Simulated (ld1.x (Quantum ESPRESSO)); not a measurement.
**Ag ultrasoft: all-electron and pseudo phase curves**

Ag, ultrasoft, made with ld1.x (Quantum ESPRESSO) 7.5 (PBEsol, scalar-relativistic). Core [Ar] 3d10 4s2, reference 4p6 4d10 5s1 5p0. Waves: 5s (bound): rcut 1.75, rcutus 2.30 bohr; 5s channel at 0.05 Ry: rcut 1.75, rcutus 2.30 bohr; 4p (bound): rcut 1.55, rcutus 1.95 bohr; 5p (bound, empty): rcut 1.55, rcutus 1.95 bohr; 4d (bound): rcut 2.00, rcutus 2.15 bohr; 4d channel at 0.5 Ry: rcut 2.00, rcutus 2.15 bohr. Local part: all-electron potential smoothed inside 1.65 bohr (lloc = -1). Core correction: a·sin(br)/r model core inside 1.00 bohr. Augmentation charge: built from norm-conserving waves at rcut, not smoothed further.

The phase is arctan(r·u′/u) with u = r·R(r), unwrapped; energies in Ry, scanned from -6 to 5 Ry. A pole is an energy at which the radial function vanishes at the test radius. The pseudo phase is shifted by a multiple of π to meet the all-electron one at the reference energy, and phase errors are pseudo minus all-electron; the curves can meet again beyond the range given. Levels narrower than the energy grid can be missing from the lists of poles. n/a: not evaluated, since a narrow level or a reset projector energy made the automatic matching unsafe.

```tsv
channel	radius (bohr)	reference energy (Ry)	poles, all-electron	poles, pseudo	unbroken range about the reference energy with phases within 0.05 rad	phase error 1 Ry above the reference energy (rad)
s	2.51	-0.32	2.21	2.19	n/a	n/a
p	2.51	-0.05	-4.27, 3.54	-4.26, 0.63	not even at the reference energy	-1.030
d	2.51	-0.55	-0.27	-0.26, 0.17	-0.7 to -0.1	-3.016
```

A Bessel basis up to 400 Ry misses an occupied level by 0.21 Ry, so cutoffs were not judged. Note: ghost state, extra bound levels that the all-electron valence spectrum of the same l lacks: s at -44.3 eV (p not tested) (other channels not judged). Its overlap operator is not positive definite in a basis up to 400 Ry (lowest eigenvalue p -63.09), so the file is unfit for use: the generalised eigenproblem breaks down once the basis is large enough, and its test numbers describe a broken file.

Phases in the s channel:

| E (Ry) | all-electron | pseudo |
| --- | --- | --- |
| -6.00 | 1.397 | 4.535 |
| -5.48 | 1.386 | 4.525 |
| -4.96 | 1.374 | 4.513 |
| -4.44 | 1.359 | 4.499 |
| -3.92 | 1.341 | 4.481 |
| -3.40 | 1.318 | 4.434 |
| -2.88 | 1.287 | 1.288 |
| -2.36 | 1.243 | 1.243 |
| -1.84 | 1.172 | 1.172 |
| -1.32 | 1.044 | 1.044 |
| -0.80 | 0.745 | 0.744 |
| -0.28 | -0.099 | -0.099 |
| 0.24 | -0.987 | -0.987 |
| 0.76 | -1.309 | -1.310 |
| 1.28 | -1.448 | -1.448 |
| 1.80 | -1.527 | -1.528 |
| 2.32 | -1.582 | -1.584 |
| 2.84 | -1.626 | -1.630 |
| 3.36 | -1.667 | -1.674 |
| 3.88 | -1.710 | -1.724 |
| 4.40 | -1.761 | -1.792 |
| 4.92 | -1.832 | -1.911 |

Run time: the run behind this took 2.1 s of wall time on one thread (processor not recorded).
